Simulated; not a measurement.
Species: C₆H₁₃N, net charge 0, singlet state. 
Structure (B3LYP-D3(BJ)/def2-TZVP minimum search):
SMILES: C1C(CCCC1)N
```xyz
20

C     -1.8937     0.1557     0.0009
C     -1.2277    -1.2159     0.1234
C      0.1906    -1.0968     0.6822
C      1.0496    -0.1478    -0.1516
C      0.3808     1.2213    -0.2608
C     -1.0364     1.1162    -0.8253
N      2.3675    -0.0029     0.4704
H     -2.0382     0.5751     1.0027
H     -2.8870     0.0563    -0.4439
H     -1.8258    -1.8732     0.7590
H     -1.1913    -1.6875    -0.8651
H      0.6653    -2.0821     0.7260
H      0.1600    -0.7146     1.7075
H      1.1142    -0.5674    -1.1701
H      0.3554     1.6673     0.7386
H      0.9905     1.8811    -0.8861
H     -0.9907     0.7581    -1.8598
H     -1.4994     2.1052    -0.8593
H      2.9592     0.6063    -0.0837
H      2.8356    -0.9005     0.5292
```

Basis-set convergence of Hartree-Fock and CCSD correlation energies (hartree) with the program. Correlated levels leave the core frozen unless marked. No spin-orbit coupling. No relativistic terms.

```
basis        functions       E(HF)  E(corr, CCSD)
-----------  ---------  ----------  -------------
aug-cc-pVDZ        278  -289.27075       -1.14786
aug-cc-pVTZ        621           …              …
```

Q: Some entries are withheld; supply them.

A: 
- aug-cc-pVTZ, E(HF): -289.33666
- aug-cc-pVTZ, E(corr, CCSD): -1.33584
